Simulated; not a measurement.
Reactions of C2H7AlTe, SMILES `[CH3][AlH][CH2][TeH]`.

Gas-phase electronic energies from the program, PBE0-D4/def2-TZVP geometries. CBS: MP2 limit from def2 TZ/QZ plus the TZ coupled-cluster correction, frozen cores. This one scheme is used for every species. Functionals use def2-TZVPP. Elements past krypton have def2 core potentials. For Ga, I, Te outer-core shells are correlated without core-valence functions, which leaves a few kJ/mol of doubt a bond. Scalar relativity is left out up to krypton. Each species was taken in one conformer, which may not be the lowest. Close contacts that the SMILES don't draw, and that count in the energies: Te···Al 2.86 Å in `[CH3][AlH][CH2][TeH]`.

```
                                                                                   reaction  r2SCAN-D4 (kJ/mol)  ωB97M-V (kJ/mol)  B2PLYP (kJ/mol)  CCSD(T)/CBS(def2) (kJ/mol)
  `[CH3][AlH][CH2][TeH]` + `[NH2][AlH][SiH3]` → `[NH2][AlH][SiH2][TeH]` + `[CH3][AlH][CH3]`                 -77               -79              -78                         -73
                                   `[CH3][AlH][CH2][TeH]` + H₂O → `OC[TeH]` + `[CH3][AlH2]`                 122               119              114                         132
`[CH3][AlH][CH2][TeH]` + `BC(=C)[SiH2][SiH3]` → `B[C](=C)[AlH][CH3]` + `[SiH3][SiH2]C[TeH]`                  28                17               19                          21
        `[CH3][AlH][CH2][TeH]` + `O=[C](S)[GaH2]` → `O=C(S)[TeH]` + `[CH3][AlH][CH2][GaH2]`                 -27               -19              -26                         -18
                                `[CH3][AlH][CH2][TeH]` + PH₃ → `P[TeH]` + `[CH3][AlH][CH3]`                 -41               -42              -45                         -34
                          `[CH3][AlH][CH2][TeH]` + `COCI` → `CO[CH2][AlH][CH3]` + `[TeH]CI`                  89                74               76                          80
                  `[CH3][AlH][CH2][TeH]` + `C[SiH2]O` → `O[SiH2]C[TeH]` + `[CH3][AlH][CH3]`                  23                17               18                          21
                                     `[CH3][AlH][CH2][TeH]` + H₂ → H₂Te + `[CH3][AlH][CH3]`                 -26               -35              -38                         -20
                          `[CH3][AlH][CH2][TeH]` + `NCF` → `NC(F)[TeH]` + `[CH3][AlH][CH3]`                  46                47               46                          56
        `[CH3][AlH][CH2][TeH]` + `CO[SiH2][SiH3]` → `[CH3][AlH][O][SiH2][SiH3]` + `CC[TeH]`                -186              -189             -195                        -190
```

Largest T1 diagnostic: 0.017, for `O=[C](S)[GaH2]`.

Wall-clock times of runs on species here (2 to 14 atoms): PBE0-D4/def2-TZVPP single point (27 runs), 0.05 to 6 s each on 2 to 4 threads; r2SCAN-D4/def2-TZVPP single point (27 runs), 0.2 to 8.5 s each on 2 to 4 threads; B97M-V/def2-TZVPP single point (20 runs), 0.15 to 19 s each on 2 to 4 threads; PBE0-D4/def2-TZVP relaxation (27 runs), 0.15 s to 2.1 min each on 2 to 4 threads, plus one NVIDIA H100 GPU for one of the runs; CCSD(T)/def2-TZVPP single point (27 runs), 0.1 s to 18 min each on 2 to 4 threads, plus one NVIDIA H100 GPU for one of the runs; PBE0-D4/def2-TZVP vibrational analysis (20 runs), 0.15 s to 3.9 min each on 2 to 4 threads, plus one NVIDIA H100 GPU for one of the runs. They ran on various AMD EPYC, Arm Neoverse and Intel Xeon processors (where recorded). Some hosts and some GPUs were shared with other jobs. The program was a development build.
